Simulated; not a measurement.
Reactions of C₃H₈SSi (`C=C([SiH3])SC`).

Calculated with an electronic-structure code (gas phase, PBE0-D4/def2-TZVP geometries, no zero-point term in ΔE). CCSD(T)/CBS adds triple-zeta CCSD(T) − MP2 to the extrapolated MP2 energy (def2 sets, frozen cores). This one scheme is used for every species. DFT in def2-TZVPP. Elements past krypton have def2 core potentials. For Ge, Sb, Se outer-core shells are correlated without core-valence functions, which leaves a few kJ/mol of doubt a bond. Scalar relativity is left out up to krypton. Each species was taken in one conformer, which may not be the lowest.

| reaction | CCSD(T)/CBS(def2) (eV) |
| --- | --- |
| `C=C([SiH3])SC` + `[CH3][SbH][SH]` → `[CH3][Sb]([CH3])[SH]` + `C=C([SiH3])S` | -0.42 |
| `C=C([SiH3])SC` + `C#CN` → `C#CN[SiH3]` + `C=CSC` | ? |
| `C=C([SiH3])SC` + `ClB[SeH]` → `[SiH3][Se]BCl` + `C=CSC` | -0.58 |
| `C=C([SiH3])SC` + `C[O][GeH]([OH])[Cl]` → `C[O][GeH]([Cl])[O][SiH3]` + `C=CSC` | -1.03 |
| `C=C([SiH3])SC` + `C[SiH2][AlH][OH]` → `C[SiH2][AlH][O][SiH3]` + `C=CSC` | ? |
| `C=C([SiH3])SC` + `[OH][Al]([F])[SH]` → `[F][Al]([SH])[O][SiH3]` + `C=CSC` | -1.11 |
| `C=C([SiH3])SC` + dimethylamine → `CN(C)C` + `C=C([SiH3])S` | 0.13 |
| `C=C([SiH3])SC` + `CO[SiH](N)O` → `CO[SiH](N)O[SiH3]` + `C=CSC` | -1.08 |

(1) Fill in the missing values. (Best estimate.)

Largest T1 diagnostic: 0.012, for `[CH3][SbH][SH]`.

Answers

(1) The calculation gave: `C=C([SiH3])SC` + `C#CN` → `C#CN[SiH3]` + `C=CSC`: -0.50 eV; `C=C([SiH3])SC` + `C[SiH2][AlH][OH]` → `C[SiH2][AlH][O][SiH3]` + `C=CSC`: -1.09 eV.

Wall-clock times of runs on species here (5 to 15 atoms): PBE0-D4/def2-TZVPP single point (19 runs), 0.6 to 6 s each on 2 to 4 threads, plus one NVIDIA H100 GPU for 2 of the runs; PBE0-D4/def2-TZVP vibrational analysis (13 runs), 15 s to 3.1 min each on 2 to 4 threads. They ran on various AMD EPYC, Arm Neoverse and Intel Xeon processors (where recorded). Some hosts and some GPUs were shared, and the program was a development build.
